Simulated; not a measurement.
Isomers of C$_{2}$H$_{7}$GaOSi, relaxed with PBE0-D4/def2-TZVP; electronic energies, one conformer each and not always the lowest. Functionals use def2-TZVPP; CBS adds triple-zeta CCSD(T) − MP2 to the MP2 limit of def2-TZVPP and def2-QZVPP.

Outer-core shells of Ga are correlated without core-valence functions. Scalar relativity is left out up to krypton. Spin–orbit coupling is left out.

(1) Order them by energy at frozen-core CCSD(T)/CBS, lowest first. (An estimate is asked.)
A. `[SiH3]O/C=[CH]\[GaH2]`
B. `C[C](=O)[GaH][SiH3]`
C. `C[CH2][Ga]1[O][SiH2]1`
D. `O/[C]([GaH2])=C/[SiH3]`

(2) How do B2PLYP, HF/CBS(def2), PBE0-D4, ωB97M-V place them (kcal/mol, against `C[CH2][Ga]1[O][SiH2]1`)? (Best estimate.)

## Answers

(1) C (0.0 kcal/mol), A (24.7 kcal/mol), B (37.0 kcal/mol), D (48.8 kcal/mol).

(2) The calculation gave: 
```tsv
isomer	B2PLYP	HF/CBS(def2)	PBE0-D4	ωB97M-V
`O/[C]([GaH2])=C/[SiH3]`	47.9	39.2	47.3	45.4
`[SiH3]O/C=[CH]\[GaH2]`	24.6	14.4	25.2	22.1
`C[C](=O)[GaH][SiH3]`	34.2	26.2	33.4	33.6
```

Wall times of runs on species here (12 atoms): PBE0-D4/def2-TZVPP single point (4 runs), 3.3 to 6 s each; CCSD(T)/def2-TZVPP single point (4 runs), 3.2 to 7.2 min each. They ran on 4 threads of various Arm Neoverse and Intel Xeon processors. The hosts were shared, so the times are rough. The program was a development build.
